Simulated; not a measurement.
Ba8+, configuration [Kr] 4d(3/2: 4, 5/2: 5) 5s2 5p(1/2: 1, 3/2: 0) (not the ground configuration). Method: Dirac Kohn-Sham, relativistic LDA (MacDonald-Vosko exchange, VWN5 correlation), spin-unpolarised, spherical densities, finite nucleus; Fermi nuclear charge, rms radius 4.8378 fm; computed with a radial shooting solver on a logarithmic mesh with Libxc functionals.

Unscreened Slater integrals over Kohn-Sham orbitals (cm^-1). Large and small components are both included. Empty in this configuration: 5p3/2.

F0(5p1/2,5p1/2): 127610
F0(5p1/2,5s1/2): 131700
G1(5p1/2,5s1/2): 91063
F0(5p1/2,4d5/2): 155230
G3(5p1/2,4d5/2): 15918
F0(5p1/2,4d3/2): 155530
G1(5p1/2,4d3/2): 15890
F0(5p1/2,5p3/2): 125730
G2(5p1/2,5p3/2): 68167
F0(5s1/2,5s1/2): 136390
F0(5s1/2,4d5/2): 163800
G2(5s1/2,4d5/2): 20356
F0(5s1/2,4d3/2): 164140
G2(5s1/2,4d3/2): 19821
F0(5s1/2,5p3/2): 129560
G1(5s1/2,5p3/2): 87669
F0(4d5/2,4d5/2): 253210
F2(4d5/2,4d5/2): 129240
F4(4d5/2,4d5/2): 86567
F0(4d5/2,4d3/2): 254640
F2(4d5/2,4d3/2): 129890
G2(4d5/2,4d3/2): 129720
G4(4d5/2,4d3/2): 86893
F0(4d5/2,5p3/2): 151510
F2(4d5/2,5p3/2): 49126
G1(4d5/2,5p3/2): 14736
G3(4d5/2,5p3/2): 14648
F0(4d3/2,4d3/2): 256110
F2(4d3/2,4d3/2): 130600
F0(4d3/2,5p3/2): 151790
F2(4d3/2,5p3/2): 48684
G1(4d3/2,5p3/2): 14440
G3(4d3/2,5p3/2): 14390
F0(5p3/2,5p3/2): 123960
F2(5p3/2,5p3/2): 67564

Time and hardware: the calculation behind this took 0.17 s of wall time on one thread (processor not recorded).
